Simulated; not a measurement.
Reaction (redistribution): `C[O][W](=[O])([Cl])([Cl])[Cl]` + `BB(C)F` → `[O]=[W]([F])([Cl])([Cl])[Cl]` + `BB(C)OC`

Calculated with an electronic-structure code (gas phase, PBE0-D4/def2-TZVP geometries, no zero-point term in ΔE). CCSD(T)/CBS adds triple-zeta CCSD(T) − MP2 to the extrapolated MP2 energy (def2 sets, frozen cores). DFT in def2-TZVPP. B3LYP here is the variant with VWN-RPA as its local correlation; programs differ in this. def2 core potentials past Kr. For W outer-core shells are correlated without core-valence functions, which leaves a few kJ/mol of doubt a bond. One conformer a species, not always the lowest.

| level | ΔE (kcal/mol) |
| --- | --- |
| B3LYP-D4 | 3.6 |
| ωB97M-V | 2.5 |
| PBE | 1.4 |
| MP2/def2-TZVPP | 6.6 |
| SCS-MP2/def2-TZVPP | 5.7 |
| HF/def2-QZVPP | 3.4 |
| SCS-MP2/def2-QZVPP | 5.4 |
| HF/CBS(def2) | 3.4 |

Question: What does CCSD(T)/CBS give? (Estimate.)

Answer: The calculation gave: +4.6 kcal/mol. The listed levels differ from it by -1.0, -2.1, -3.2, 2.0, 1.1, -1.2, 0.8, -1.2 kcal/mol.

Largest T1 diagnostic among the species: 0.021, so the coupled-cluster value is less sure than usual.

In def2-TZVPP, CCSD(T) changes the Hartree–Fock value by +1.0 kcal/mol (the triples alone add +0.4 kcal/mol) and MP2 changes it by +2.7 kcal/mol. The D4 term adds +1.1 kcal/mol with B3LYP and +0.6 kcal/mol with PBE0; it sums over pairs of atoms, weighted by their polarisabilities, and B3LYP, whose exchange is more repulsive, gets the larger term. From PBE to PBE0 (25 % exact exchange), in def2-TZVPP and without D4, ΔE moves by +0.9 kcal/mol.

CCSD(T)/CBS has its own doubt, a few kJ/mol and more with outer-core shells, so smaller differences from it don't rank the levels.

Wall times of runs on species here (6 to 13 atoms): PBE0-D4/def2-TZVPP single point (4 runs), 2 to 10 s each on 2 to 4 threads, plus one NVIDIA H100 GPU for one of the runs; CCSD(T)/def2-TZVPP single point (4 runs), 20 s to 5 min each on 2 to 4 threads, plus one NVIDIA H100 GPU for one of the runs. They ran on various AMD EPYC and Arm Neoverse processors. The hosts and some GPUs were shared with other jobs. The program was a development build.
